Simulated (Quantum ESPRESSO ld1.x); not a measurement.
Input (ld1.x (Quantum ESPRESSO 7.5)):

```
 &input
    zed=101.0,
    iswitch=1,
    rel=2,
    dft='RXC-VWN',
    config='[He] 2s2 2p4',
    rel_dist='energy',
    lsmall=.true.,
    prefix='ld1',
    max_out_wfc=37,
    file_charge='ld1.rho',
 /
```

Command: `OMP_NUM_THREADS=1 ld1.x < ld1.in > ld1.out`

Output (excerpt):

```
     Program LD1 v.7.5 starts

     --------------------------- All-electron run ----------------------------

     dirac relativistic calculation

     atomic number is101.00
     dft =RXC-VWN   lsd =0 sic =0 latt =0  beta=0.20 tr2=1.0E-14
     Exchange-correlation= RXC-VWN
                           (   3   2   0   0   0   0   0)
     mesh =2153 r(mesh) =  99.57185 a.u. xmin = -8.00 dx = 0.00800
     1 Ry =  13.60569312 eV, c = 137.03599908

     n l j   nl                  e(Ry)          e(Ha)          e(eV)
     Spin orbit split results
     1 0 0.5 1S 1( 2.00)    -11515.7522     -5757.8761   -156679.7901
     2 0 0.5 2S 1( 2.00)     -2849.2225     -1424.6112    -38765.6463
     2 1 0.5 2P 1( 2.00)     -2800.5205     -1400.2602    -38103.0219
     2 1 1.5 2P 1( 2.00)     -2331.7606     -1165.8803    -31725.2195
     Averaged results
     1 0     1S 1( 2.00)    -11515.7522     -5757.8761   -156679.7901
     2 0     2S 1( 2.00)     -2849.2225     -1424.6112    -38765.6463
     2 1     2P 1( 4.00)     -2488.0139     -1244.0070    -33851.1536

     final scf error:  1.0E-16 reached in  12 iterations

     Etot =  -40741.674164 Ry,  -20370.837082 Ha, -554318.715992 eV

     Ekin =   58991.891260 Ry,   29495.945630 Ha,  802625.569225 eV
     Encl = -101304.535026 Ry,  -50652.267513 Ha,-1378318.415528 eV
     Eh   =    1765.454814 Ry,     882.727407 Ha,   24020.236427 eV
     Exc  =    -194.485212 Ry,     -97.242606 Ha,   -2646.106117 eV

     normalization and overlap integrals

     s(1S/1S) =  1.000000  <r> =   0.0118  <r2> =    0.0002  r(max) =   0.0068
     s(2S/2S) =  1.000000  <r> =   0.0478  <r2> =    0.0028  r(max) =   0.0411
     s(2P/2P) =  1.000000  <r> =   0.0381  <r2> =    0.0019  r(max) =   0.0294
     s(2P/2P) =  1.000000  <r> =   0.0490  <r2> =    0.0029  r(max) =   0.0386

     ------------------------ End of All-electron run ------------------------
```

Run on one thread of a shared host, so times are rough (Intel(R) Xeon(R) Processor @ 2.60GHz): 0.56 s of CPU time, 0.58 s wall, 12 iterations on 2153 mesh points.
